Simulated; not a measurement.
Reaction (redistribution): `C[N](C)[SnH2][OH]` + `[SeH][InH2]` → `[OH][SnH2][SeH]` + `C[N](C)[InH2]`

Gas-phase electronic energies from the program, PBE0-D4/def2-TZVP geometries. CCSD(T)/CBS adds triple-zeta CCSD(T) − MP2 to the extrapolated MP2 energy (def2 sets, frozen cores). Functionals use def2-TZVPP. B3LYP here is the variant with VWN-RPA as its local correlation; programs differ in this. Elements past krypton have def2 core potentials. For In, Se, Sn outer-core shells are correlated without core-valence functions, which leaves a few kJ/mol of doubt a bond. Scalar relativity is left out up to krypton. Each species was taken in one conformer, which may not be the lowest.

```csv
level,ΔE (kcal/mol),difference from CCSD(T)/CBS
PBE-D4,2.0,-0.9
r2SCAN-D4,2.9,0.0
PBE0-D4,3.4,0.5
B3LYP-D4,3.0,0.1
ωB97X-V,4.0,1.1
ωB97M-V,3.8,0.9
B2PLYP,3.0,0.1
PBE,1.9,-1.0
r2SCAN,2.8,-0.1
PBE0,3.3,0.4
B3LYP,2.8,-0.1
HF/def2-TZVPP,6.4,3.5
MP2/def2-TZVPP,3.4,0.5
SCS-MP2/def2-TZVPP,3.7,0.8
CCSD/def2-TZVPP,4.2,1.3
CCSD(T)/def2-TZVPP,3.6,0.7
HF/def2-QZVPP,6.3,3.4
MP2/def2-QZVPP,3.0,0.1
SCS-MP2/def2-QZVPP,3.3,0.4
HF/CBS(def2),6.2,3.3
MP2/CBS(def2),2.7,-0.2
CCSD/CBS(def2),3.5,0.6
CCSD(T)/CBS,2.9,0
```

Largest T1 diagnostic among the species: 0.017.

From PBE to PBE0 (25 % exact exchange), in def2-TZVPP and without D4, ΔE moves by +1.4 kcal/mol. In def2-TZVPP, CCSD(T) changes the Hartree–Fock value by −2.7 kcal/mol (the triples alone add −0.5 kcal/mol) and MP2 changes it by −3.0 kcal/mol.

CCSD(T)/CBS has its own doubt, a few kJ/mol and more with outer-core shells, so smaller differences from it don't rank the levels.

Wall-clock times of runs on species here (5 to 14 atoms): PBE-D4/def2-TZVPP single point (4 runs), 1.8 to 3.1 s each on 2 to 4 threads, plus one NVIDIA H100 GPU for one of the runs; PBE0-D4/def2-TZVP vibrational analysis (3 runs), 98 s to 2.3 min each on 2 to 4 threads. They ran on AMD EPYC 7R13 or Arm Neoverse V1 (where recorded). Some hosts and some GPUs were shared with other jobs. The program was a development build.
